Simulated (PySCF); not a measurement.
Here is a job for PySCF on methanethiol in its triplet state, an excited state (the ground state is a closed-shell singlet), at a fixed geometry.
```python
from pyscf import gto, scf, dft

mol = gto.Mole()
mol.atom = '''
    C    -0.50390000   -0.01360000    0.01140000
    S     1.12520000    0.78930000   -0.10180000
    H    -0.59580000   -0.52580000    0.96380000
    H    -1.23950000    0.78140000   -0.05410000
    H    -0.63110000   -0.70500000   -0.81550000
    H     1.84520000   -0.32630000   -0.00380000
'''
mol.basis = 'aug-cc-pvdz'
mol.spin = 2
mol.verbose = 4
mol.build()

mf = dft.UKS(mol)
mf.xc = 'revpbe'
mf.grids.atom_grid = (99, 590)
mf.grids.prune = None
mf.kernel()
```

Task: Predict the Mulliken (on the basis functions themselves) charges in atom order from PySCF with REVPBE/aug-cc-pVDZ.

Result: C1 0.91, S2 0.14, H3 -0.18, H4 -0.34, H5 -0.18, H6 -0.35

Task: What <S^2> does REVPBE/aug-cc-pVDZ give?

Result: 2.003

These values belong to the triplet on which the SCF converged, which isn't shown to be the lowest triplet. Mulliken charges in a basis with diffuse functions depend strongly on the basis, so the large positive charge on carbon isn't a physical charge.
